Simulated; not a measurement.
Coulomb parameter of the 6d shell of the dubnium ion Db3+ in the model configuration [Rn] 5f14 6d1 7p1, as a second difference U = [E(n + 0.5) + E(n - 0.5) - 2 E(n)] / (0.5)^2 with all orbitals relaxed. "Bare": the charge of the atom changes with n. "Screened": the 7p shell takes up the change at fixed total charge, which measures U(6d,6d) + U(7p,7p) - 2 U(6d,7p). All-electron calculation, Dirac Kohn-Sham, PBE, spin-unpolarised, spherical densities, finite nucleus; open shells are shared between the two j in proportion to 2j + 1; Fermi nuclear charge, rms radius 5.96 fm (estimated from 0.836 A^(1/3) + 0.57 fm). Program: a radial shooting solver on a logarithmic mesh with Libxc functionals. Estimate both.

Answer. U(bare) = 10.427 eV, U(screened by 7p) = 1.070 eV.

Timing: 5 timed runs behind this needed 0.29 to 0.3 s of wall time each (median 0.29 s), on one thread (processor not recorded).
